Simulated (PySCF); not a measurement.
## Finite-field polarisability of Ag⁺ (silver, charge +1)

[Kr] 4d10, closed-shell 1S. All numbers are calculated (PySCF 2.14, a scalar-relativistic core potential, in def2-TZVPPD with the def2 core potential (28 electrons) (6s4p3d2f1g, 56 functions)). Frozen: 4s2 4p6. Energy changes in a uniform field (μhartree):

```
axis  F (au)        HF       MP2      CCSD   CCSD(T)
   x  0.0054  -100.042  -106.914  -104.545  -106.192
   x  0.0108  -400.339  -427.891  -418.399  -425.009
```

**Question.** Derive α along x at CCSD(T) from the two fields.

**Answer.** With ΔE = −αF²/2 − γF⁴/24, α = −(16 ΔE(F) − ΔE(2F))/(6F²) = 7.282 bohr³.

**Question.** And the mean polarisability at each level?

**Answer.** HF 6.861, MP2 7.332, CCSD 7.169, CCSD(T) 7.282 bohr³.
